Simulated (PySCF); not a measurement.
## Correlation energy of Cl³⁺ (chlorine, charge +3)

[Ne] 3s2 3p2, high-spin 3P determinant. Computed with PySCF 2.14 in dyall-av2z, with the non-relativistic Hamiltonian (point nucleus). Frozen: [Ne]; 4 electrons correlated; the 16 highest virtual orbitals of each spin left out.

```json
{"level": "CCSD", "correlation energy (mhartree)": "-81.04"}
{"level": "(T)", "correlation energy (mhartree)": "-0.91"}
{"level": "CCSD(T)", "correlation energy (mhartree)": "-81.95"}
{"level": "CCSDT", "correlation energy (mhartree)": "-82.21"}
```

Diagnostics: T1 = 0.0063, D1 = 0.0171, largest double amplitude 0.106.

**Question.** Is a single reference adequate?

**Answer.** Mostly. T1 lies below 0.03, but a double amplitude of this size points to a near-degeneracy that CCSD handles and MP2 describes poorly.
